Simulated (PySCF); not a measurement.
## Ra (radium, neutral) across methods

[Rn] 7s2, closed-shell 1S. Computed with PySCF 2.14 in aug-cc-pVDZ-X2C (9s8p6d1f, 70 functions), with the spin-free X2C one-electron Hamiltonian (Gaussian nucleus).

```csv
method,E (hartree),mean ε 6s (eV),mean ε 6p (eV),mean ε 7s (eV),Σ⟨r²⟩ (bohr²),⟨S²⟩
UHF,-24971.79315,-44.201,-21.989,-4.502,116.9,0.000
r2SCAN,-24978.55,-35.889,-17.451,-3.318,112.0,0.000
LDA,-24964.25,-35.135,-17.005,-3.426,109.1,0.000
r2SCAN0,-24978.23,-38.179,-18.777,-3.783,111.8,0.000
PBE,-24978.88,-34.882,-16.846,-3.289,110.3,0.000
PBEsol,-24971.88,-34.943,-16.874,-3.313,109.7,0.000
PBE0,-24978.46,-37.493,-18.387,-3.759,110.8,0.000
MN15,-24995.38,-38.989,-19.255,-4.450,109.5,0.000
```

Spin-orbit coupling, which splits the p, d and f shells strongly at this Z, is absent.
